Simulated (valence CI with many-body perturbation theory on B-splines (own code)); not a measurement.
E1 line list for Mt VI

Level of theory: configuration interaction combined with many-body perturbation theory (CI+MBPT): four valence electrons over a frozen Dirac-Fock core [Rn] 5f14, a basis of 7 s, 7 p, 8 d, 6 f, 4 g, 1 h functions for each j, with the one-electron correlation potential Σ1, the two-electron term Σ2, the three-electron term Σ3, Breit, model QED; selected CI, second order for the rest, scaled by the run's own slope (own B-spline code, finite nucleus).

No measured levels were compared; by estimate terms of the open shell hold to 2 to 4 % of their energy, and close levels can change places; different configurations can be misplaced against each other by 1,000 to 8,000 cm⁻¹. Among the levels kept, up to 320 cm⁻¹ of a level comes from second order outside the variational space, and about a tenth of that is noise between levels of different J, which matters for small intervals. The start configuration was taken from a lighter ion of the sequence.

Lines 351 to 400 of 600 in falling wavelength, among levels below 251950 cm⁻¹, chosen from the strongest by gf and those to the six lowest levels. Wavelengths and rates use the calculated energies, so an error of 2000 cm⁻¹ moves a line at 67.50 nm by 1.3 % and its rate by three times that or more. Electric multipoles are in the length gauge, E1 and E2 with the static RPA response of the core. Weak lines are less certain than strong ones. Lines between different terms over intervals too small for the method are left out, as are lines whose strength nearly cancels. Where a level lies close to another of its J and parity, the split of strength between their lines is uncertain. The highest levels of a list are the least certain.

Levels are named by their leading jj configuration (3d3/2^4 stands for four electrons in 3d with j = 3/2), which in mixed levels can hold well under half, so a name can repeat and another be missing. Letters in brackets count levels of one name in rising energy.

| λ vac (nm) | Upper | Lower | A (s⁻¹) | log gf | Branch % |
| --- | --- | --- | --- | --- | --- |
| 67.50 | (6d3/2 6d5/2^2 7p3/2) J=4 [e] | (6d3/2 6d5/2^2 7s) J=5 [a] | 1.27e+09 | -0.11 | 15.7 |
| 67.49 | (6d3/2 6d5/2 7s 7p1/2) J=3 [a] | (6d3/2^2 6d5/2^2) J=4 [b] | 5.86e+08 | -0.55 | 22.8 |
| 67.46 | (6d3/2^2 7s 7p1/2) J=2 | (6d3/2^3 6d5/2) J=2 | 2.19e+08 | -1.13 | 15.5 |
| 67.39 | (6d5/2^2 7s 7p1/2) J=3 [a] | (6d5/2^4) J=4 | 5.24e+08 | -0.60 | 9.2 |
| 67.22 | (6d3/2 6d5/2 7s 7p1/2) J=5 | (6d3/2 6d5/2^3) J=5 | 1.49e+09 | 0.05 | 22.0 |
| 67.22 | (6d3/2 6d5/2^2 7p3/2) J=3 [f] | (6d3/2 6d5/2^2 7s) J=2 [b] | 6.62e+08 | -0.50 | 6.1 |
| 67.02 | (6d3/2 6d5/2 7s 7p1/2) J=2 [d] | (6d3/2^2 6d5/2 7s) J=2 [c] | 6.84e+08 | -0.64 | 12.9 |
| 66.95 | (6d3/2^2 6d5/2 7p3/2) J=3 [d] | (6d3/2^2 6d5/2 7s) J=2 [a] | 8.11e+08 | -0.42 | 9.8 |
| 66.94 | (6d3/2 6d5/2 7s 7p1/2) J=5 | (6d3/2^2 6d5/2^2) J=4 [c] | 3.58e+08 | -0.58 | 5.3 |
| 66.92 | (6d3/2^2 6d5/2 7p3/2) J=3 [b] | (6d3/2^2 6d5/2^2) J=2 [c] | 1.19e+09 | -0.25 | 12.9 |
| 66.86 | (6d3/2^2 6d5/2 7p1/2) J=1 [a] | (6d3/2^4) J=0 | 1.00e+08 | -1.70 | 5.7 |
| 66.84 | (6d3/2^2 7s 7p1/2) J=1 [b] | (6d3/2^2 6d5/2^2) J=0 | 1.45e+08 | -1.54 | 1.5 |
| 66.78 | (6d3/2 6d5/2 7s 7p1/2) J=2 [c] | (6d3/2^2 6d5/2 7s) J=1 [a] | 7.00e+08 | -0.63 | 13.4 |
| 66.76 | (6d3/2 6d5/2 7s 7p1/2) J=2 [a] | (6d3/2 6d5/2^3) J=3 [a] | 6.72e+08 | -0.65 | 9.9 |
| 66.75 | (6d3/2 6d5/2^2 7p1/2) J=3 [a] | (6d3/2^3 6d5/2) J=2 | 1.44e+08 | -1.17 | 4.6 |
| 66.69 | (6d3/2 6d5/2 7s 7p1/2) J=2 [b] | (6d3/2^2 6d5/2 7s) J=2 [a] | 1.42e+09 | -0.32 | 19.3 |
| 66.60 | (6d3/2 6d5/2 7s 7p1/2) J=1 [b] | (6d3/2 6d5/2^3) J=0 [a] | 1.11e+09 | -0.66 | 29.4 |
| 66.25 | (6d3/2 6d5/2^2 7p1/2) J=5 [a] | (6d3/2^3 6d5/2) J=4 | 3.65e+07 | -1.58 | 1.5 |
| 66.24 | (6d3/2^2 6d5/2 7p3/2) J=3 [a] | (6d3/2^2 6d5/2^2) J=2 [b] | 5.45e+08 | -0.60 | 5.1 |
| 66.18 | (6d3/2 6d5/2 7s 7p1/2) J=3 [c] | (6d3/2^2 6d5/2 7s) J=3 [a] | 1.90e+09 | -0.06 | 24.7 |
| 66.06 | (6d5/2^2 7s 7p1/2) J=5 | (6d3/2 6d5/2^2 7s) J=4 [a] | 4.06e+08 | -0.53 | 9.0 |
| 66.06 | (6d3/2^2 7s 7p1/2) J=3 | (6d3/2^3 6d5/2) J=3 | 1.09e+08 | -1.30 | 5.5 |
| 66.06 | (6d3/2 6d5/2^2 7p3/2) J=5 [d] | (6d5/2^4) J=4 | 7.97e+08 | -0.24 | 10.3 |
| 65.99 | (6d3/2 6d5/2^2 7p3/2) J=3 [b] | (6d3/2^2 6d5/2 7s) J=2 [d] | 8.66e+08 | -0.40 | 9.6 |
| 65.93 | (6d3/2^2 7s 7p1/2) J=1 [c] | (6d3/2^3 7s) J=2 | 1.50e+09 | -0.53 | 36.3 |
| 65.92 | (6d3/2^2 7s 7p1/2) J=1 [d] | (6d3/2^3 7s) J=1 | 1.22e+09 | -0.62 | 21.5 |
| 65.90 | (6d3/2 6d5/2^2 7p1/2) J=4 [b] | (6d3/2^3 6d5/2) J=3 | 1.35e+08 | -1.10 | 3.2 |
| 65.88 | (6d3/2 6d5/2^2 7p3/2) J=5 [d] | (6d3/2 6d5/2^2 7s) J=5 [a] | 3.78e+08 | -0.57 | 4.9 |
| 65.87 | (6d3/2 6d5/2^2 7p3/2) J=2 [c] | (6d3/2 6d5/2^3) J=3 [c] | 9.55e+08 | -0.51 | 14.3 |
| 65.77 | (6d3/2 6d5/2^2 7p3/2) J=1 [c] | (6d3/2 6d5/2^3) J=0 [b] | 1.02e+09 | -0.70 | 10.8 |
| 65.74 | (6d3/2 6d5/2^2 7p3/2) J=4 [f] | (6d5/2^4) J=4 | 8.65e+08 | -0.30 | 11.2 |
| 65.60 | (6d3/2^2 6d5/2 7p3/2) J=1 [b] | (6d3/2^2 6d5/2^2) J=2 [c] | 1.70e+09 | -0.48 | 17.6 |
| 65.58 | (6d3/2 6d5/2 7s 7p1/2) J=3 [b] | (6d3/2^2 6d5/2^2) J=2 [c] | 4.92e+08 | -0.65 | 13.5 |
| 65.54 | (6d3/2 6d5/2^2 7p1/2) J=2 [a] | (6d3/2^3 6d5/2) J=3 | 1.17e+08 | -1.42 | 5.6 |
| 65.54 | (6d3/2 6d5/2 7s 7p1/2) J=4 [a] | (6d3/2^2 6d5/2^2) J=4 [b] | 4.50e+08 | -0.58 | 7.6 |
| 65.48 | (6d3/2 6d5/2 7s 7p1/2) J=2 [b] | (6d3/2^2 6d5/2 7s) J=3 [a] | 9.56e+08 | -0.51 | 13.0 |
| 65.44 | (6d3/2^2 7s 7p1/2) J=3 | (6d3/2^3 6d5/2) J=4 | 6.58e+08 | -0.53 | 33.5 |
| 65.43 | (6d3/2 6d5/2^2 7p3/2) J=3 [c] | (6d3/2^2 6d5/2 7s) J=2 [d] | 5.32e+08 | -0.62 | 6.7 |
| 65.35 | (6d3/2 6d5/2^2 7p3/2) J=4 [e] | (6d3/2 6d5/2^3) J=3 [c] | 1.62e+09 | -0.03 | 20.1 |
| 65.28 | (6d3/2 6d5/2^2 7p1/2) J=4 [b] | (6d3/2^3 6d5/2) J=4 | 6.65e+07 | -1.42 | 1.6 |
| 65.25 | (6d3/2^2 7s 7p3/2) J=3 | (6d3/2^2 6d5/2 7s) J=3 [c] | 1.07e+09 | -0.32 | 15.4 |
| 65.25 | (6d3/2^2 6d5/2 7p3/2) J=4 [c] | (6d3/2^2 6d5/2 7s) J=4 [a] | 3.60e+08 | -0.68 | 4.3 |
| 65.17 | (6d3/2 6d5/2 7s 7p1/2) J=1 [a] | (6d3/2^2 6d5/2^2) J=2 [b] | 1.43e+09 | -0.56 | 29.7 |
| 65.06 | (6d3/2^2 6d5/2 7p1/2) J=2 [c] | (6d3/2^3 6d5/2) J=1 | 1.33e+08 | -1.38 | 4.1 |
| 65.03 | (6d3/2 6d5/2^2 7p3/2) J=5 [b] | (6d3/2^2 6d5/2 7s) J=5 | 2.18e+09 | 0.18 | 23.4 |
| 65.03 | (6d3/2 6d5/2^2 7p3/2) J=1 [a] | (6d3/2^2 6d5/2 7s) J=2 [d] | 1.14e+09 | -0.67 | 12.2 |
| 65.03 | (6d3/2^2 6d5/2 7p3/2) J=3 [a] | (6d3/2^2 6d5/2^2) J=3 [b] | 5.17e+08 | -0.64 | 4.8 |
| 64.95 | (6d3/2^2 7s 7p1/2) J=1 [d] | (6d3/2^3 7s) J=2 | 1.03e+09 | -0.71 | 18.1 |
| 64.82 | (6d5/2^2 7s 7p1/2) J=3 [a] | (6d3/2 6d5/2^3) J=2 | 1.02e+09 | -0.35 | 17.9 |
| 64.79 | (6d3/2^2 6d5/2 7p3/2) J=2 [f] | (6d3/2^2 6d5/2 7s) J=2 [c] | 8.66e+08 | -0.56 | 8.7 |

Q: How does gf follow from A for the line at 65.58 nm?

A: gf = 1.4992 × (2J+1)_upper × A / σ², with σ = 152488 cm⁻¹ and 2J+1 = 7: gf = 0.222.

Time and hardware: the run behind this took 6.3 min of wall time on one thread of Intel Xeon at 2.3 GHz. The host was shared with other jobs, which can slow a run.
